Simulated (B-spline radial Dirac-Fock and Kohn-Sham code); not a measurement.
**Es⁶⁴⁺: scattering cross sections and density moments**

System: the Es⁶⁴⁺ ion, [Ar] 3d10 4s2 4p5.

The computed values come from a B-spline atomic structure program: Dirac-Fock orbitals of the configuration average with a finite nucleus.

```
Sum of ⟨r⟩                          : 4.577 bohr
Sum of ⟨r²⟩                         : 0.9348 bohr²
Sum of ⟨1/r⟩                        : 756.14 per bohr
Langevin diamagnetic susceptibility : -0.740 × 10⁻⁶ cm³/mol
Lamb shielding (α²/3)Σ⟨1/r⟩         : 13420 ppm
```

Coherent scattering is the Thomson cross section weighted by f₀², without anomalous dispersion; incoherent scattering is Klein-Nishina weighted by S. The Lamb formula is the non-relativistic shielding expression. Electron correlation is left out. A dash stands where the photon energy is too low for the impulse approximation behind that column.

```
hν (keV)  coherent (b)  incoherent (b)  incoherent per electron (b)
       5         789.6               –                            –
  8.0478         752.5               –                            –
      10         722.5               –                            –
      20         542.6           3.481                       0.0994
      30         392.9           5.418                        0.155
      50         223.2           7.981                        0.228
     100         83.42           10.74                        0.307
     500         5.388           9.344                        0.267
```

Incoherent scattering overtakes coherent scattering between 100 and 500 keV.
